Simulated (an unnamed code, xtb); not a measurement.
Pulling on the B1–H2 bond in BFH4O (SMILES BF.O) (multiplicity 1 held, fragments rigid). Energies count from the point at 1.201 Å.
Geometry at that point (charge 0, multiplicity 1):
```xyz
7

B     -0.697     0.242     0.153
H     -0.933     0.391     1.321
H     -1.550    -0.179    -0.580
F      0.157     1.168    -0.401
O      0.346    -1.196     0.246
H      1.124    -0.971     0.776
H      0.663    -1.398    -0.646
```

R- and RO- levels are restricted; in cc, def2 and unpolarised 6-31G sets they are followed outwards from rest. U- levels take the lowest unrestricted solution at each point, which mixes spins at long bonds. Active spaces are followed from a long bond inwards. Levels need not reach the same state.

Frozen-core correlation.

Codes used: unnamed code (Gaussian orbitals); xtb for the GFN methods. Values without a source in brackets are computed. The GFN methods have no spin term and hold the electronic entropy of 300 K.

Energies in kJ/mol.

| R (Å) | GFN2-xTB | U-CCSD/cc-pVDZ | R-CCSD(T)/cc-pVDZ | U-CCSD(T)/cc-pVDZ | FIC-NEVPT4(SD) on CASSCF(2,2)/cc-pVDZ | FIC-MRCISD+Q on CASSCF(2,2)/cc-pVDZ |
|---|---|---|---|---|---|---|
| 0.960 | 92 | 114 | 114 | 114 | 115 | 114 |
| 1.080 | 13 | 25 | 26 | 26 | 26 | 26 |
| 1.201 | 0 | 0 | 0 | 0 | 0 | 0 |
| 1.321 | 16 | 10 | 9 | 9 | 9 | 10 |
| 1.441 | 44 | 39 | 38 | 38 | 38 | 38 |
| 1.621 | 97 | 99 | 97 | 97 | 96 | 97 |
| 1.801 | 154 | 163 | 160 | 160 | 159 | 160 |
| 2.101 | 247 | 264 | 257 | 258 | 255 | 257 |
| 2.401 | 327 | 345 | 331 | 335 | 330 | 331 |
| 2.761 | 401 | 410 | 390 | 401 | 390 | 392 |
| 3.241 | 463 | 444 | 419 | 443 | 432 | 433 |
| 3.842 | 499 | 453 | 399 | 453 | 449 | 450 |

Doubts at one or more of the structures used: a spin-contaminated determinant (U-CCSD/cc-pVDZ, U-CCSD(T)/cc-pVDZ); T1 above 0.05 (U-CCSD/cc-pVDZ, R-CCSD(T)/cc-pVDZ, U-CCSD(T)/cc-pVDZ); a restricted determinant that unrestricted orbitals would lower (R-CCSD(T)/cc-pVDZ); other coupled-cluster roots lie near (R-CCSD(T)/cc-pVDZ).

The unnamed code is a quantum-chemistry and plane-wave program.
